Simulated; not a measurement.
Input:

Input:
```yaml
crystal:
  periodic: [false, false, false]
  atoms:
    - {symbol: C, position_ang: [-1.38643130, 0.55338262, -0.01656270]}
    - {symbol: N, position_ang: [-1.38650206, -0.59672458, 0.01270962]}
    - {symbol: C, position_ang: [0.38709043, -0.00927409, 0.00855299]}
    - {symbol: H, position_ang: [0.80580654, 0.97479200, -0.02846402]}
    - {symbol: H, position_ang: [0.77555229, -0.48231748, 0.86543403]}
    - {symbol: H, position_ang: [0.76377012, -0.48957060, -0.90789640]}
basis:
  gaussian:
    orbitals: def2-TZVP
hamiltonian:
  xc: b3lyp
  dispersion: d3bj
relax: {f_tol: 0.002, max_steps: 150}
```

Problem. Predict the final energy.

Solution. -132.77767 Eh (B3LYP-D3(BJ)/def2-TZVP). The start, a CN unit lying side-on to a methyl group, relaxes as a closed-shell singlet to methyl isocyanide, CH3–N≡C. The energy is that of this isomer, not of the more stable acetonitrile. The basis has 111 functions.
